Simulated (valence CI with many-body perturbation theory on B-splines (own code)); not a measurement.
**E1 line list for Md⁹⁴⁺**

Computed by valence CI with perturbative core correlation (CI+MBPT): five valence electrons over a frozen Dirac-Fock core [He], a basis of 11 s, 11 p, 10 d, 8 f, 5 g, 2 h functions for each j, with the one-electron correlation potential Σ1, the two-electron term Σ2, the three-electron term Σ3, Breit, model QED; selected CI, second order for the rest, scaled by the run's own slope (own B-spline code, finite nucleus).

The last digits are not significant, and no measured levels were compared; by estimate large intervals hold to a few tenths of a per cent, small ones and those within an open d or f shell to about a per cent. Among the levels kept, up to 7700 cm⁻¹ of a level comes from second order outside the variational space, and about a tenth of that is noise between levels of different J, which matters for small intervals.

Lines 1 to 50 of 600 in falling wavelength, among levels below 239970 × 10³ cm⁻¹, chosen from the strongest by gf and those to the six lowest levels. Wavelengths and rates use the calculated energies. Electric multipoles are in the length gauge, E1 and E2 with the static RPA response of the core. Weak lines are less certain than strong ones. Lines between different terms over intervals too small for the method are left out, as are lines whose strength nearly cancels. The highest levels of a list are the least certain.

Levels are named by their leading jj configuration (3d3/2^4 stands for four electrons in 3d with j = 3/2), which in mixed levels can hold well under half, so a name can repeat and another be missing. Letters in brackets count levels of one name in rising energy.

```csv
λ vac (nm),Upper,Lower,A (s⁻¹),S (a.u.) with core polarisation,S without
133.4,(2s^2 2p1/2^2 6h11/2) J=11/2,(2s^2 2p1/2^2 6g9/2) J=9/2,3.80e+07,5.34e-01,5.34e-01
94.63,(2s^2 2p1/2^2 6d3/2) J=3/2,(2s^2 2p1/2^2 6p3/2) J=3/2,4.23e+07,7.08e-02,7.08e-02
87.79,(2s^2 2p1/2^2 6h9/2) J=9/2,(2s^2 2p1/2^2 6g7/2) J=7/2,1.30e+08,4.34e-01,4.34e-01
83.22,(2s^2 2p1/2^2 6g9/2) J=9/2,(2s^2 2p1/2^2 6f7/2) J=7/2,2.77e+08,7.88e-01,7.88e-01
63.71,(2s^2 2p1/2^2 6p1/2) J=1/2,(2s^2 2p1/2^2 6s) J=1/2,6.64e+08,1.70e-01,1.70e-01
49.38,(2s^2 2p1/2^2 6g7/2) J=7/2,(2s^2 2p1/2^2 6f5/2) J=5/2,1.28e+09,6.06e-01,6.06e-01
48.98,(2s^2 2p1/2^2 5g9/2) J=9/2,(2s^2 2p1/2^2 5f7/2) J=7/2,4.24e+08,2.46e-01,2.46e-01
40.66,(2s^2 2p1/2^2 6f7/2) J=7/2,(2s^2 2p1/2^2 6d5/2) J=5/2,3.07e+09,8.15e-01,8.15e-01
35.99,(2s^2 2p1/2^2 5p1/2) J=1/2,(2s^2 2p1/2^2 5s) J=1/2,1.68e+09,7.75e-02,7.75e-02
29.05,(2s^2 2p1/2^2 5g7/2) J=7/2,(2s^2 2p1/2^2 5f5/2) J=5/2,1.95e+09,1.89e-01,1.89e-01
23.48,(2s^2 2p1/2^2 5f7/2) J=7/2,(2s^2 2p1/2^2 5d5/2) J=5/2,6.55e+09,3.35e-01,3.35e-01
20.43,(2s^2 2p1/2^2 6f5/2) J=5/2,(2s^2 2p1/2^2 6d3/2) J=3/2,2.25e+10,5.67e-01,5.67e-01
18.35,(2s^2 2p1/2^2 6d5/2) J=5/2,(2s^2 2p1/2^2 6p3/2) J=3/2,3.61e+10,6.60e-01,6.60e-01
17.88,(2s^2 2p1/2^2 4p1/2) J=1/2,(2s^2 2p1/2^2 4s) J=1/2,5.14e+09,2.90e-02,2.90e-02
12.71,(2s^2 2p1/2^2 4f7/2) J=7/2,(2s^2 2p1/2^2 4d5/2) J=5/2,1.07e+10,8.69e-02,8.69e-02
11.74,(2s^2 2p1/2^2 5f5/2) J=5/2,(2s^2 2p1/2^2 5d3/2) J=3/2,4.86e+10,2.33e-01,2.33e-01
10.56,(2s^2 2p1/2^2 5d5/2) J=5/2,(2s^2 2p1/2^2 5p3/2) J=3/2,8.58e+10,3.00e-01,3.00e-01
9.786,(2s 2p1/2 2p3/2^2 3p1/2) J=7/2,(2s 2p1/2 2p3/2^2 3s) J=5/2 [b],4.30e+09,1.59e-02,1.59e-02
8.924,(2s 2p1/2 2p3/2^2 3p1/2) J=5/2 [a],(2s 2p1/2 2p3/2^2 3s) J=3/2 [a],4.27e+09,8.98e-03,8.98e-03
8.915,(2s 2p1/2^2 2p3/2 3p1/2) J=5/2,(2s 2p1/2^2 2p3/2 3s) J=3/2 [a],5.39e+09,1.13e-02,1.13e-02
8.503,(2s 2p1/2 2p3/2^2 3p1/2) J=3/2 [b],(2s 2p1/2 2p3/2^2 3s) J=3/2 [d],4.87e+09,5.92e-03,5.92e-03
8.487,(2s 2p1/2 2p3/2^2 3p1/2) J=5/2 [c],(2s 2p1/2 2p3/2^2 3s) J=5/2 [c],5.30e+09,9.59e-03,9.59e-03
8.089,(2s^2 2p1/2^2 4f7/2) J=7/2,(2s^2 2p1/2 2p3/2 3d3/2) J=5/2 [b],3.10e+09,6.47e-03,6.47e-03
7.981,(2s 2p1/2^2 2p3/2 3p1/2) J=1/2,(2s 2p1/2^2 2p3/2 3s) J=3/2 [b],1.27e+10,6.37e-03,6.37e-03
7.958,(2s^2 2p1/2 2p3/2 3p1/2) J=5/2,(2s^2 2p1/2 2p3/2 3s) J=3/2 [b],7.79e+09,1.16e-02,1.16e-02
7.932,(2s 2p1/2^2 2p3/2 3p1/2) J=3/2 [b],(2s 2p1/2^2 2p3/2 3s) J=3/2 [b],8.15e+09,8.03e-03,8.03e-03
7.724,(2s 2p1/2 2p3/2^2 3p1/2) J=5/2 [c],(2s 2p1/2 2p3/2^2 3s) J=3/2 [c],7.55e+09,1.03e-02,1.03e-02
7.363,(2s^2 2p1/2 2p3/2 3p1/2) J=5/2,(2s^2 2p1/2 2p3/2 3s) J=5/2,8.97e+09,1.06e-02,1.06e-02
7.334,(2s 2p1/2 2p3/2^2 3p1/2) J=3/2 [c],(2s 2p1/2 2p3/2^2 3s) J=3/2 [b],1.07e+10,8.32e-03,8.32e-03
7.263,(2s^2 2p1/2 2p3/2 3p1/2) J=1/2,(2s^2 2p1/2 2p3/2 3s) J=3/2 [a],1.71e+10,6.46e-03,6.46e-03
7.250,(2s 2p1/2 2p3/2^2 3p1/2) J=1/2 [a],(2s 2p1/2 2p3/2^2 3s) J=1/2 [a],1.76e+10,6.60e-03,6.60e-03
7.088,(2s^2 2p1/2 2p3/2 3p1/2) J=3/2 [a],(2s^2 2p1/2 2p3/2 3s) J=3/2 [a],9.34e+09,6.56e-03,6.56e-03
7.079,(2s 2p1/2^2 2p3/2 3p1/2) J=3/2 [b],(2s 2p1/2^2 2p3/2 3s) J=1/2,1.01e+10,7.06e-03,7.06e-03
7.060,(2s 2p1/2 2p3/2^2 3p1/2) J=7/2,(2s 2p1/2 2p3/2^2 3s) J=7/2,9.73e+09,1.35e-02,1.35e-02
7.017,(2s^2 2p1/2^2 3p1/2) J=1/2,(2s^2 2p1/2^2 3s) J=1/2,2.28e+10,7.79e-03,7.79e-03
6.974,(2s 2p1/2 2p3/2^2 3p1/2) J=3/2 [a],(2s 2p1/2 2p3/2^2 3s) J=5/2 [a],1.82e+10,1.22e-02,1.22e-02
6.896,(2s^2 2p1/2 2p3/2 3d3/2) J=5/2 [b],(2s^2 2p1/2^2 4p3/2) J=3/2,7.80e+09,7.58e-03,7.58e-03
6.687,(2s^2 2p3/2^2 3p1/2) J=5/2,(2s^2 2p3/2^2 3s) J=3/2,1.40e+10,1.24e-02,1.24e-02
6.612,(2s 2p1/2^2 2p3/2 3p1/2) J=5/2,(2s 2p1/2^2 2p3/2 3s) J=5/2,1.35e+10,1.15e-02,1.15e-02
6.554,(2s 2p1/2 2p3/2^2 3p1/2) J=5/2 [a],(2s 2p1/2 2p3/2^2 3s) J=5/2 [a],1.15e+10,9.61e-03,9.62e-03
6.476,(2s 2p1/2^2 2p3/2 3p1/2) J=3/2 [a],(2s 2p1/2^2 2p3/2 3s) J=5/2,2.37e+10,1.27e-02,1.27e-02
6.311,(2s^2 2p3/2^2 3p1/2) J=1/2,(2s^2 2p3/2^2 3s) J=1/2,3.12e+10,7.73e-03,7.74e-03
6.163,(2s^2 2p1/2^2 4f5/2) J=5/2,(2s^2 2p1/2^2 4d3/2) J=3/2,9.36e+10,6.49e-02,6.49e-02
6.101,(2s^2 2p3/2^2 3p1/2) J=5/2,(2s^2 2p3/2^2 3s) J=5/2,1.60e+10,1.08e-02,1.08e-02
6.071,(2s^2 2p3/2^2 3p1/2) J=3/2,(2s^2 2p3/2^2 3s) J=5/2,2.79e+10,1.23e-02,1.23e-02
5.941,(2s 2p1/2 2p3/2^2 3p1/2) J=5/2 [b],(2s 2p1/2 2p3/2^2 3s) J=5/2 [b],7.75e+09,4.81e-03,4.81e-03
5.421,(2s^2 2p1/2^2 4d5/2) J=5/2,(2s^2 2p1/2 2p3/2 3p3/2) J=3/2 [a],8.27e+09,3.90e-03,3.90e-03
5.264,(2s^2 2p1/2^2 4d5/2) J=5/2,(2s^2 2p1/2^2 4p3/2) J=3/2,2.23e+11,9.65e-02,9.65e-02
5.259,(2s^2 2p1/2^2 6d3/2) J=3/2,(2s^2 2p1/2^2 6p1/2) J=1/2,1.19e+12,3.41e-01,3.41e-01
5.199,(2s 2p1/2 2p3/2^2 3p1/2) J=3/2 [d],(2s 2p1/2 2p3/2^2 3s) J=5/2 [c],2.88e+10,7.99e-03,7.99e-03
```

Run time: a run of the calculation behind this took 2 min (wall time) on one thread of Arm Neoverse V1. The host was shared, so the time is rough.
